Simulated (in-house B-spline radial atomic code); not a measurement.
Configurations of the actinium ion Ac⁶⁺, with energies counted from [Xe] 4f14 5d10 6s2 (6p1/2)2 (6p3/2)1. Computed with a radial B-spline atomic code at the basis-set limit: Dirac-Hartree-Fock, average of each configuration as written, Fermi nucleus of rms radius 5.66974 fm. Energies include first-order Breit, QED and recoil terms.

Occupations are held fixed; configurations that lie above the ionisation limit could autoionise.

| configuration | E - E(ref) (eV) | highest orbital | its <r> (bohr) |
| --- | --- | --- | --- |
| [Xe] 4f14 5d10 6s2 (6p1/2)1 (6p3/2)2 | 7.8762 | 6p3/2 | 1.838 |
| [Xe] 4f14 5d10 6s2 (6p1/2)2 (10g7/2)1 | 71.97 | 10g7/2 | 19.34 |
| [Xe] 4f14 5d10 6s2 (6p1/2)1 (6p3/2)1 (9g9/2)1 | 78.431 | 9g9/2 | 15.32 |
| [Xe] 4f14 (5d3/2)3 (5d5/2)6 6s2 (6p1/2)2 (6p3/2)1 (6g9/2)1 | 136.75 | 6g9/2 | 5.862 |
| [Kr] 4d10 4f14 5s2 (5p1/2)1 (5p3/2)4 5d10 (5g7/2)1 6s2 (6p3/2)3 | 281.17 | 5g7/2 | 3.618 |
| [Kr] (4d3/2)4 (4d5/2)5 4f14 5s2 5p6 5d10 6s2 (6p1/2)2 (6p3/2)1 (10f7/2)1 | 709.36 | 10f7/2 | 14.53 |

Order these further configurations by energy, lowest first.
A. [Kr] (4d3/2)4 (4d5/2)5 4f14 5s2 5p6 5d10 6s2 (6p3/2)3 (6f5/2)1
B. [Xe] 4f14 5d10 6s2 (6p3/2)3
C. [Xe] 4f14 (5d3/2)3 (5d5/2)6 6s2 (6p1/2)2 (6p3/2)1 (6f5/2)1
D. [Kr] 4d10 4f14 5s2 (5p1/2)1 (5p3/2)4 5d10 6s2 (6p3/2)3 (8g9/2)1
E. [Xe] (4f5/2)6 (4f7/2)7 5d10 6s2 (6p1/2)2 (6p3/2)1 (6d3/2)1

B (16.818 eV), C (121.89 eV), D (297.84 eV), E (323.17 eV), A (702.97 eV).

How far above the reference does [Xe] 4f14 (5d3/2)4 (5d5/2)5 6s2 (6p3/2)3 (7g9/2)1 lie?

154.02 eV; its least bound orbital is 7g9/2 with <r> = 8.477 bohr.

How far above the reference does [Xe] 4f14 5d10 (5g7/2)1 6s2 (6p1/2)2 lie?

51.499 eV; its least bound orbital is 5g7/2 with <r> = 3.696 bohr.

Timing: 14 timed runs behind this needed 1.6 to 2.3 s of wall time each (median 1.8 s), on one thread (processor not recorded).
